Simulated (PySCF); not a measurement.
## Dipole moment and polarisability of `C[SiH2]OCO[SiH3]`

Compound: C2H10O2Si2.
SMILES with atom numbers: `[CH3:1][SiH2:2][O:3][CH2:4][O:5][SiH3:6]` (hydrogens: H7, H8, H9 on C1; H10, H11 on Si2; H12, H13 on C4; H14, H15, H16 on Si6)

Cartesian coordinates in Å at the GFN2-xTB level; atoms count from 1:
```
atom  x, y, z in Å
C1    -1.7309    1.1062    0.3919
Si2   -1.6702   -0.7667    0.0855
O3    -0.1646   -1.3762   -0.1335
C4     0.8764   -1.3673    0.7626
O5     1.3641   -0.1039    1.0077
Si6    2.0627    0.8970   -0.0730
H7    -2.7516    1.4520    0.5284
H8    -1.1662    1.3820    1.2797
H9    -1.3080    1.6591   -0.4434
H10   -2.2190   -1.1667   -1.2041
H11   -2.2970   -1.4478    1.2281
H12    1.6688   -2.0081    0.3464
H13    0.5550   -1.7825    1.7298
H14    2.2643    2.0368    0.8080
H15    3.3062    0.3016   -0.5720
H16    1.2023    1.1934   -1.2185
```

Level: CAM-B3LYP/def2-SVPD (PySCF), static field, nuclei fixed, core orbitals frozen in the response. The polarisability tensor in these axes (au):

```
x   88.10  2.12 -0.03
y    2.12 84.12 -0.55
z   -0.03 -0.55 74.00
```

**Question.** Give the principal values, the mean and the anisotropy Δα = √{½[(α1 − α2)² + (α2 − α3)² + (α1 − α3)²]}.

**Answer.** Principal values 73.97, 83.24 and 89.02 au; mean 82.08 au = 12.16 Å³ = 13.53 × 10⁻⁴⁰ C²·m²/J; Δα = 13.15 au (16 % of the mean).

**Question.** What is the dipole moment, and where does it point?

**Answer.** (-0.05, 0.42, 0.14) D, 0.44 D in size, pointing from the negative to the positive side. Measured along this direction, the outermost atoms are H12 at the negative end and H14, H7 and H8 at the positive end.

**Question.** Rayleigh depolarisation ratio (linearly polarised light, static tensor)?

**Answer.** ρ = 3Δα²/(45ᾱ² + 4Δα²) = 518.8/(303143 + 691.7) = 0.00171.

**Question.** Estimate the molar refractivity from the static electronic polarisability.

**Answer.** Lorentz–Lorenz: R = (4π/3)N_A α = 2.5225 cm³/(mol·Å³) × 12.16 Å³ = 30.7 cm³/mol, in the limit of long wavelengths.

**Question.** In TDDFT the mean static polarisability is Σ f/ω² over all singlet excitations (ω in hartree). How much of it do the 8 lowest give? Their energies (eV) and oscillator strengths: 7.52, 0.0106; 7.70, 0.0023; 7.77, 0.0062; 8.10, 0.0146; 8.30, 0.0536; 8.42, 0.0132; 8.55, 0.0389; 8.64, 0.0391.

**Answer.** They add up to 1.90 au, 2.3 % of the 82.08 au; the largest single term is 0.58 au, from the state at 8.30 eV. Terms in order: 0.14, 0.03, 0.08, 0.16, 0.58, 0.14, 0.39, 0.39 au. Higher excitations give the rest. The strengths listed sum to 0.178.

**Question.** Along which axes do the principal values lie, and how far do the nuclei extend along each?

**Answer.** Largest value along (0.92, 0.40, -0.02), where the nuclei span 5.86 Å; middle along (-0.40, 0.92, -0.05), 4.92 Å; least along (-0.01, 0.06, 1.00), 2.88 Å. The response follows the extents in order.

**Question.** Give the eigenvalues of the traceless quadrupole moment Θ = ½Σq(3rr − r²1), origin at the centre of nuclear charge.

**Answer.** -6.42, 2.07, 4.35 D·Å. The values depend on the origin, since the dipole doesn't vanish. The electronic extent ⟨r²⟩ about the same centre is 1090 bohr², a root-mean-square distance of 2.15 Å for the 66 electrons.

One conformer (not necessarily the lowest) at the GFN2-xTB geometry, without solvent, vibrations or thermal averaging.

Cost: the TDDFT CAM-B3LYP/def2-SVPD run behind this (16 atoms in its input) took 75 s of wall time on one thread of Arm Neoverse N1, with a peak memory of 0.98 GiB. The host was shared with other jobs.
